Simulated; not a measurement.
Series PtX2(AsH3)2: PBE-D4/def2-TZVP single points on relaxed structures, gas phase. Core potentials for Pt, no spin–orbit coupling. Binding counts from free atoms in the multiplicity of their measured ground term, without zero-point energy. Singlets are spin-restricted. Names give formal oxidation states. The structures are stationary points that may keep the symmetry of their start. Remarks come from the PBE and PBE0 runs and from stability tests at other levels; not every state was tested. HOMO above LUMO (over both spins in singlets and doublets, within one spin in higher multiplets; at PBE or PBE0), or a gap under 0.15 eV within one spin, warns that the state may not be the lowest or that an electron is smeared out.

(1) Estimate the order by LUMO (eV), lowest first.
A. trans-Pt(CN)2(AsH3)2 (C2H6As2N2Pt) (singlet)
B. trans-PtH2(AsH3)2 (As2PtH8) (singlet)
C. cis-PtH2(AsH3)2 (As2PtH8) (singlet)

(1) A (-2.73), B (-1.52), C (-1.43).

In full:

```
                           species  atoms    state            geometry  HOMO (eV)  LUMO (eV)  gap (eV)  vertical IE (eV)  binding per atom (eV)  lowest of the spins relaxed  point group (within 0.1 Å)                                                    remarks
       trans-PtH2(AsH3)2 (As2PtH8)     11  singlet  r2SCAN-D4/def2-SVP      -5.31      -1.52      3.79              8.19                   2.59  singlet, of singlet/triplet                           –  gap within one spin near zero at PBE or PBE0 (+1 doublet)
         cis-PtH2(AsH3)2 (As2PtH8)     11  singlet    PBE0-D4/def2-SVP      -5.14      -1.43      3.71              8.26                   2.63  singlet, of singlet/triplet                           –                                                          –
trans-Pt(CN)2(AsH3)2 (C2H6As2N2Pt)     13  singlet  r2SCAN-D4/def2-SVP      -6.41      -2.73      3.68              9.10                   3.77  singlet, of singlet/triplet                          C2                                                          –
```

The gap (eV) runs from 3.68 (trans-Pt(CN)2(AsH3)2) to 3.79 (trans-PtH2(AsH3)2). The vertical IE (eV) runs from 8.19 (trans-PtH2(AsH3)2) to 9.10 (trans-Pt(CN)2(AsH3)2).

Wall times, where recorded: PBE0-D4/def2-TZVP single point (3 runs, 11 to 13 atoms), 3.6 to 16 s each; PBE-D4/def2-TZVP single point (9 runs, 11 to 13 atoms), 2.3 to 12 s each; PBE0-D4/def2-SVP relaxation (11 atoms), 15 s; r2SCAN-D4/def2-SVP relaxation (2 runs, 11 to 13 atoms), 13 to 20 s each. They ran on 4 threads of Arm Neoverse V1. Launch command of the longest: `dft run in.yaml --threads 4 --pin off --events-out ev --progress --plain --max-ram 8704MiB`. This isn't a like-for-like benchmark. The hosts were shared, so the times are rough. The program was a development build.
